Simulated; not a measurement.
Species: Pu XVII. Configuration: [Xe] 4f14 5d10. All-electron calculation, non-relativistic Kohn-Sham, LB94 model potential, spin-polarised, spherical densities, point nucleus; relativity is left out, which matters for an element this heavy. Program: a radial shooting solver on a logarithmic mesh with Libxc functionals.

X-ray form factor f0, the Fourier transform of the density (f0(0) = 78):

| sin(theta)/lambda (1/angstrom) | f0 (electrons) |
|---|---|
| 0.05 | 77.692 |
| 0.1 | 76.781 |
| 0.15 | 75.313 |
| 0.2 | 73.352 |
| 0.25 | 70.987 |
| 0.3 | 68.313 |
| 0.4 | 62.442 |
| 0.5 | 56.472 |
| 0.6 | 50.930 |
| 0.8 | 41.978 |
| 1 | 35.538 |
| 1.25 | 29.378 |
| 1.5 | 24.291 |
| 2 | 17.200 |

The run behind this took 0.43 s of wall time on one thread (processor not recorded).
